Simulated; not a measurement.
Program: an electronic-structure code. Geometries: PBE0-D4/def2-TZVP. ΔE: electronic, gas phase. CCSD(T)/CBS adds triple-zeta CCSD(T) − MP2 to the extrapolated MP2 energy (def2 sets, frozen cores). This one scheme is used for every species. DFT in def2-TZVPP. B3LYP here is the variant with VWN-RPA as its local correlation; programs differ in this. Each species was taken in one conformer, which may not be the lowest.

Consider the substitution at a C–O bond: `CBOC=O` + `C#CO` → `C#COC=O` + `CBO`.

`CBOC=O`:

Cartesian coordinates in Å:
```
C 1.452 -0.817 -0.342
B -0.033 -0.420 -0.138
O -0.329 0.909 0.101
C -1.557 1.330 0.485
O -2.353 0.682 1.083
H 1.730 -1.563 0.413
H 2.151 0.019 -0.281
H 1.580 -1.325 -1.304
H -0.940 -1.195 -0.210
H -1.700 2.380 0.191
```

`C#CO`:

```xyz
5

C    -0.796   -0.351    0.694
C     0.067   -0.123   -0.105
O     1.001    0.051   -0.994
H    -1.561   -0.547    1.404
H     1.289    0.971   -0.999
```

`C#COC=O`:

Cartesian coordinates in Å:
```
C -1.441 -1.151 0.562
C -0.699 -0.498 -0.109
O 0.071 0.195 -0.908
C 1.125 0.884 -0.349
O 1.393 0.901 0.801
H -2.095 -1.728 1.169
H 1.646 1.397 -1.166
```

`CBO`:

```xyz
8

C    -0.630   -0.121    0.775
B     0.175    0.162   -0.529
O     1.477   -0.212   -0.603
H    -0.041   -0.618    1.548
H    -1.509   -0.736    0.551
H    -1.028    0.815    1.184
H    -0.328    0.705   -1.482
H     1.884    0.004   -1.445
```

```json
{"level": "LDA (SPW92)", "ΔE (kJ/mol)": "-13.1", "difference from CCSD(T)/CBS": "-2.7"}
{"level": "revPBE-D4", "ΔE (kJ/mol)": "-14.4", "difference from CCSD(T)/CBS": "-4.0"}
{"level": "BLYP-D4", "ΔE (kJ/mol)": "-15.2", "difference from CCSD(T)/CBS": "-4.8"}
{"level": "r2SCAN-D4", "ΔE (kJ/mol)": "-11.5", "difference from CCSD(T)/CBS": "-1.1"}
{"level": "PBE0-D4", "ΔE (kJ/mol)": "-8.6", "difference from CCSD(T)/CBS": "1.8"}
{"level": "B3LYP-D4", "ΔE (kJ/mol)": "-10.7", "difference from CCSD(T)/CBS": "-0.3"}
{"level": "CAM-B3LYP-D4", "ΔE (kJ/mol)": "-8.9", "difference from CCSD(T)/CBS": "1.5"}
{"level": "B2PLYP", "ΔE (kJ/mol)": "-11.7", "difference from CCSD(T)/CBS": "-1.3"}
{"level": "PBE", "ΔE (kJ/mol)": "-13.8", "difference from CCSD(T)/CBS": "-3.4"}
{"level": "CAM-B3LYP", "ΔE (kJ/mol)": "-8.9", "difference from CCSD(T)/CBS": "1.5"}
{"level": "CCSD(T)/def2-SVP", "ΔE (kJ/mol)": "-14.7", "difference from CCSD(T)/CBS": "-4.3"}
{"level": "CCSD/def2-TZVPP", "ΔE (kJ/mol)": "-9.1", "difference from CCSD(T)/CBS": "1.3"}
{"level": "HF/def2-QZVPP", "ΔE (kJ/mol)": "1.0", "difference from CCSD(T)/CBS": "11.4"}
{"level": "MP2/def2-QZVPP", "ΔE (kJ/mol)": "-13.5", "difference from CCSD(T)/CBS": "-3.1"}
{"level": "SCS-MP2/def2-QZVPP", "ΔE (kJ/mol)": "-12.4", "difference from CCSD(T)/CBS": "-2.0"}
{"level": "HF/CBS(def2)", "ΔE (kJ/mol)": "1.0", "difference from CCSD(T)/CBS": "11.4"}
{"level": "CCSD(T)/CBS", "ΔE (kJ/mol)": "-10.4", "difference from CCSD(T)/CBS": "0"}
```

Largest T1 diagnostic among the species: 0.016.

From r2SCAN to r2SCAN0 (25 % exact exchange), in def2-TZVPP and without D4, ΔE moves by +4.2 kJ/mol. At CCSD(T), def2-SVP lies −4.3 kJ/mol from the extrapolated value and def2-TZVPP −0.7 kJ/mol. Leaving LDA and LC-ωPBE aside and taking each functional with its dispersion term where it has one, the values, not all of them listed here, spread over 9.8 kJ/mol, from BLYP-D4 to BHLYP-D4.

CCSD(T)/CBS has its own doubt, a few kJ/mol and more with outer-core shells, so smaller differences from it don't rank the levels.

Wall-clock times of runs on species here (5 to 10 atoms): BLYP-D4/def2-TZVPP single point (4 runs), 0.4 to 4.1 s each on 2 to 4 threads; PBE0-D4/def2-TZVPP single point (4 runs), 0.45 to 3.6 s each on 2 to 4 threads; LC-wPBE/def2-TZVPP single point (3 runs), 0.55 to 4.8 s each on 2 to 4 threads; r2SCAN-D4/def2-TZVPP single point (4 runs), 1 to 6 s each on 2 to 4 threads; MP2/def2-QZVPP single point (2 runs), 9 to 20 s each on 2 threads; PBE0-D4/def2-TZVP vibrational analysis (3 runs), 10 s to 1.9 min each on 2 to 4 threads. They ran on Arm Neoverse V2 or Intel Xeon Platinum 8488C (where recorded). Some hosts were shared, and the program was a development build.
